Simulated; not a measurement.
Input (LC-wPBE/def2-TZVPD):

Input:
```yaml
crystal:
  periodic: [false, false, false]
  atoms:
    - {symbol: C, position_ang: [-1.59398935, -0.83370354, -0.37739831]}
    - {symbol: C, position_ang: [-0.49357677, 0.03545247, 0.22280101]}
    - {symbol: C, position_ang: [-0.43300848, 1.41495467, -0.41984486]}
    - {symbol: C, position_ang: [0.92145471, -0.64229115, 0.12666913]}
    - {symbol: O, position_ang: [1.91351845, 0.05959811, 0.64735560]}
    - {symbol: H, position_ang: [-2.59056419, -0.38824469, -0.27109940]}
    - {symbol: H, position_ang: [-1.61277672, -1.81976512, 0.09913087]}
    - {symbol: H, position_ang: [-1.41502128, -0.99000838, -1.44735582]}
    - {symbol: H, position_ang: [-0.68524904, 0.16559733, 1.29663985]}
    - {symbol: H, position_ang: [-0.31333031, 1.32081206, -1.50685646]}
    - {symbol: H, position_ang: [0.45001133, 1.92484359, -0.02852270]}
    - {symbol: H, position_ang: [-1.33069180, 2.01690359, -0.23010263]}
    - {symbol: H, position_ang: [0.75946903, -1.67348806, 0.58478160]}
    - {symbol: H, position_ang: [1.02472484, -0.87990980, -0.98882185]}
basis:
  gaussian:
    orbitals: def2-TZVPD
hamiltonian:
  xc: {name: LC-wPBE}
total_charge: -1
output: {forces: true}
```

Output:

```
WARN dft: RAYON_NUM_THREADS=12 ignored (pool sized by the plan → 12); use --threads N
Functional definition: LC-wPBE
integrals: 0.23 GiB planned
1339 factors; their error is unknown
integrals: 0.28 GiB planned
690 factors; integrals over basis functions are off by at most 3.5e-5 eV
0.42 GiB of the device are held for the grids
1.64 GiB of device memory are held for the factors and their scratch space
mean field: 1.53 GiB planned
mean field evaluation 1: about -6336.4151 eV, gradient 4.4e1 eV
mean field evaluation 2: about -6335.4697 eV, gradient 5.5e1 eV
mean field evaluation 4: about -6340.4694 eV, gradient 2.3e0 eV
mean field evaluation 8: about -6340.4903 eV, gradient 1.3e-1 eV
mean field evaluation 16: about -6340.4295 eV, gradient 6.5e-4 eV
mean field -6340.42954813 eV, -233.0064881962 hartree, gradient 3.9e-5 eV, S^2 0.000000; 0 other end points of the search recorded, 0 dependent functions left out
the calculation of the forces begins
reference -6340.42954814 eV, -233.0064881965 hartree; 21, 21 occupied and 248, 248 virtual orbitals, 1339 factors
Total energy: -6340.42954814 eV, -233.0064881965 hartree
Atom 0 at    -1.593989    -0.833704    -0.377398 Å, force     0.157386     0.065382     0.043685 eV/Å
Atom 1 at    -0.493577     0.035452     0.222801 Å, force     0.158263    -0.002211    -0.075638 eV/Å
Atom 2 at    -0.433008     1.414955    -0.419845 Å, force    -0.021176    -0.196152     0.030922 eV/Å
Atom 3 at     0.921455    -0.642291     0.126669 Å, force    -0.631393    -0.236591    -0.266549 eV/Å
Atom 4 at     1.913518     0.059598     0.647356 Å, force     0.132777     0.073113     0.064040 eV/Å
Atom 5 at    -2.590564    -0.388245    -0.271099 Å, force     0.058658     0.009006     0.011769 eV/Å
Atom 6 at    -1.612777    -1.819765     0.099131 Å, force     0.006810     0.036589    -0.013722 eV/Å
Atom 7 at    -1.415021    -0.990008    -1.447356 Å, force     0.008216     0.012139     0.030827 eV/Å
Atom 8 at    -0.685249     0.165597     1.296640 Å, force     0.004891     0.002852    -0.038926 eV/Å
Atom 9 at    -0.313330     1.320812    -1.506856 Å, force     0.004867    -0.007749     0.044564 eV/Å
Atom 10 at     0.450011     1.924844    -0.028523 Å, force    -0.017572    -0.005508    -0.005959 eV/Å
Atom 11 at    -1.330692     2.016904    -0.230103 Å, force     0.027148    -0.035725     0.008811 eV/Å
Atom 12 at     0.759469    -1.673488     0.584782 Å, force     0.074003     0.208739    -0.058801 eV/Å
Atom 13 at     1.024725    -0.879910    -0.988822 Å, force     0.037122     0.076116     0.224976 eV/Å
Dipole moment:    -1.366533     0.014586    -0.411183 e Å
```
